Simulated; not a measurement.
All-electron atom: the francium ion Fr12+ in [Xe] 4f14 5d7.

All-electron calculation, non-relativistic Kohn-Sham, TPSS, spin-polarised, spherical densities, point nucleus; open shells are filled with parallel spins first (spin-orbit coupling, left out, can overturn this in heavy ions); meta-GGA in the generalised Kohn-Sham scheme; relativity is left out, which matters for an element this heavy. Program: a radial shooting solver on a logarithmic mesh with Libxc functionals.

Energy parts (hartree):
part                       energy
total                 -22438.3773
kinetic                22433.9349
electron-nucleus      -52763.3556
Hartree                 8282.0091
exchange-correlation    -390.9657

Orbitals (lengths in bohr, moments of r in powers of bohr):
| orbital | occ. | eigenvalue (hartree) | <r^4> |
|---|---|---|---|
| 1s down | 1 | -3294.399 | 4.105e-07 |
| 1s up | 1 | -3294.399 | 4.105e-07 |
| 2s up | 1 | -569.4401 | 0.00006490 |
| 2s down | 1 | -569.4179 | 0.00006490 |
| 2p up | 3 | -549.8123 | 0.00004041 |
| 2p down | 3 | -549.7958 | 0.00004040 |
| 3s up | 1 | -145.2349 | 0.002128 |
| 3s down | 1 | -145.2277 | 0.002128 |
| 3p up | 3 | -135.7899 | 0.001860 |
| 3p down | 3 | -135.7819 | 0.001860 |
| 3d up | 5 | -118.2240 | 0.001205 |
| 3d down | 5 | -118.2081 | 0.001205 |
| 4s up | 1 | -40.02586 | 0.04307 |
| 4s down | 1 | -40.01486 | 0.04304 |
| 4p up | 3 | -35.76113 | 0.04505 |
| 4p down | 3 | -35.74765 | 0.04500 |
| 4d up | 5 | -27.86935 | 0.04887 |
| 4d down | 5 | -27.84987 | 0.04874 |
| 4f up | 7 | -17.05927 | 0.05657 |
| 4f down | 7 | -17.03515 | 0.05609 |
| 5s up | 1 | -13.28161 | 0.7775 |
| 5s down | 1 | -13.15687 | 0.7757 |
| 5p up | 3 | -11.68259 | 0.9394 |
| 5p down | 3 | -11.55481 | 0.9404 |
| 5d up | 5 | -8.89935 | 1.464 |
| 5d down | 2 | -8.77162 | 1.482 |

The highest occupied level is 5d down at -238.69 eV. Virial ratio -V/T = 2.00020. The spin density at the nucleus is -3.031 e/bohr^3 (1s -0.012, 2s -0.941, 3s -0.648, 4s 1.217, 5s -2.647). Summed over all electrons, <r^2> = 19.72 bohr^2, which gives a Langevin (diamagnetic) susceptibility term of -15.6 x 10^-6 cm^3/mol. The density falls to 0.001 e/bohr^3 at r = 2.18 bohr. Spin moment in Bohr magnetons: 3. For comparison, the ionisation energy in NIST's Atomic Spectra Database is 245 eV (theoretical). In exact Kohn-Sham theory the highest level is minus the ionisation energy, but local and semilocal functionals leave it too shallow, through self-interaction and a potential that decays too fast; potentials with the right tail come closer.

Time and hardware: the run behind this took 0.2 s on one thread (processor not recorded).
